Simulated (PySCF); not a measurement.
This PySCF input asks for the NMR shieldings of SMILES B[AsH]CCC, C$_{3}$H$_{10}$AsB; the geometry comes from PBE0-D3(BJ)/def2-SVP.

```python
import basis_set_exchange as bse
import numpy as np
from pyscf import gto, dft
from pyscf.prop import nmr

atoms = """
B     2.485726   -0.902707   -0.437703
As    1.627979    0.853880   -0.214573
C    -0.241905    0.606273   -0.777530
C    -1.035090   -0.448028   -0.019384
C    -2.483973   -0.536861   -0.477740
H     3.398255   -1.220633    0.284493
H     2.218595   -1.572257   -1.407862
H     1.467020    0.930677    1.291593
H    -0.729539    1.591913   -0.703781
H    -0.188376    0.364568   -1.852066
H    -0.541760   -1.427547   -0.140064
H    -0.999680   -0.226348    1.061184
H    -3.037113   -1.303090    0.086619
H    -2.549806   -0.795697   -1.546467
H    -3.006996    0.422792   -0.337375
"""
names = dict.fromkeys(["B", "As", "C", "H"], "pcSseg-1")
basis = {el: gto.basis.parse(bse.get_basis(n, elements=[el], fmt="nwchem")) for el, n in names.items()}
mol = gto.M(atom=atoms, basis=basis, charge=0, verbose=0)
mf = dft.RKS(mol, xc="PBE0")
mf.grids.level = 2
mf.grids.alignment = dft.numint.BLKSIZE   # the property module wants whole blocks of grid points
mf.conv_tol = 1e-9
mf.kernel()

calc = nmr.RKS(mf)   # GIAO
C = mf.mo_coeff
Co = C[:, mf.mo_occ > 0]
resp = mf.gen_response(singlet=True, hermi=2)
def vind(x):   # induced exchange potential for any number of trial vectors
    d = np.einsum("pi,xij,qj->xpq", C, 2 * x.reshape(-1, C.shape[1], Co.shape[1]), Co, optimize=True)
    return np.einsum("xpq,pi,qj->xij", resp(d - d.transpose(0, 2, 1)), C, Co, optimize=True).ravel()
mo1, _ = nmr.rhf.solve_mo1(calc, with_cphf=vind)
sigma = calc.kernel(mo1)
for i, s in enumerate(sigma):   # ppm
    print("%2d %-2s %9.2f" % (i, mol.atom_pure_symbol(i), np.trace(s) / 3))
```

Task: What does it print?

Result: 
```
 0 B      -0.80
 1 As   1417.92
 2 C     154.90
 3 C     148.35
 4 C     165.07
 5 H      21.88
 6 H      21.77
 7 H      26.88
 8 H      29.77
 9 H      29.42
10 H      29.97
11 H      29.91
12 H      30.06
13 H      30.26
14 H      30.40
```

These numbers come from an equivalent density-fitted implementation of the same equations, which agrees with the script to about 0.01 ppm for H and up to a few tenths of a ppm for heavy atoms, so last digits may differ.

Relativistic effects, spin–orbit coupling among them, are left out; they matter for As and for the light atoms bonded to it.

Size and cost of the density-fitted run: 159 basis functions, 42 s wall time on 1 thread of an Arm Neoverse N1, shared host; peak memory 0.94 GiB.
